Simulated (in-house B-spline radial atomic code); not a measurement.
Successive ionisation energies of lawrencium; each step leads to the configuration of the next row (after the last: [Rn] 5f5). NIST's values go from ground level to ground level; the uncertainty of those that are theory runs from under 0.1 % in few-electron ions to several per cent in heavy many-electron ones. Computed with a radial B-spline atomic code at the basis-set limit: non-relativistic Hartree-Fock, average of the configuration, point nuclei.

This level leaves out relativity, spin-orbit splitting included, which matters for heavy ions.

| ion | configuration | ionisation energy (eV) | tabulated value (eV) | tabulated kind | computed minus tabulated (eV) | highest orbital | largest mean radius (bohr) |
| --- | --- | --- | --- | --- | --- | --- | --- |
| Lr5+ | [Rn] 5f12 | 94.00 | 80 | tabulated theory | 14.00 | 6p | 1.5016 |
| Lr6+ | [Rn] 5f11 | 115.45 | 96 | tabulated theory | 19.45 | 6p | 1.4583 |
| Lr7+ | [Rn] 5f10 | 137.78 | 121 | tabulated theory | 16.78 | 6p | 1.4195 |
| Lr8+ | [Rn] 5f9 | 160.94 | 143 | tabulated theory | 17.94 | 6p | 1.3843 |
| Lr9+ | [Rn] 5f8 | ? | ? | tabulated theory | ? | ? | ? |
| Lr10+ | [Rn] 5f7 | ? | ? | tabulated theory | ? | ? | ? |
| Lr11+ | [Rn] 5f6 | 234.95 | 216 | tabulated theory | 18.95 | 6p | 1.2949 |

Q: Fill in the row of Lr9+.

A: ionisation energy (eV): 184.87; tabulated value (eV): 165; computed minus tabulated (eV): 19.87; highest orbital: 6p; largest mean radius (bohr): 1.352.

Q: Fill in the row of Lr10+.

A: ionisation energy (eV): 209.56; tabulated value (eV): 197; computed minus tabulated (eV): 12.56; highest orbital: 6p; largest mean radius (bohr): 1.3223.

Cost: 8 timed runs behind this took 0.1 to 0.16 s of wall time each (median 0.15 s), on one thread (processor not recorded).
